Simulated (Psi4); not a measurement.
C₅H₇O, charge +2, doublet, at a GFN2-xTB geometry of the parent state (a state made from the parent by changing its charge; the spin is typed, not shown lowest).

Here is a job for Psi4.
```
memory 2 GB

molecule {
2 2
C     2.75650541    0.36087670    0.56554134
C     1.37072756    0.06806774    0.28330247
C     0.18743720    0.54972892    0.02994208
C    -1.00731580   -0.29866867   -0.20415839
C    -2.26453742    0.49508700   -0.47651472
O    -0.99012776   -1.50544505   -0.18209384
H     3.02975488   -0.05410036    1.53641344
H     3.39217292   -0.10270150   -0.18982773
H     2.96063703    1.44010429    0.57779867
H    -0.01644073    1.62528458   -0.02994801
H    -2.12050728    1.11987264   -1.35609277
H    -2.48007318    1.14256626    0.37150147
H    -3.10142323   -0.17801558   -0.64177122
}

set {
  basis def2-sv(p)
  reference uks
}

energy('b3lyp')
print_variables()
```

**Question.** What <S^2> does B3LYP/def2-SV(P) in Psi4 give?

**Answer.** 0.757

**Question.** What total energy does B3LYP/def2-SV(P) give?

**Answer.** -268.801620 Ha

**Question.** Give the number of basis functions at the level B3LYP/def2-SV(P).

**Answer.** 98

**Question.** Give the nuclear repulsion energy at the level B3LYP/def2-SV(P).

**Answer.** 207.4229 Eh

These values belong to the state on which the SCF converged, which isn't shown to be the lowest.
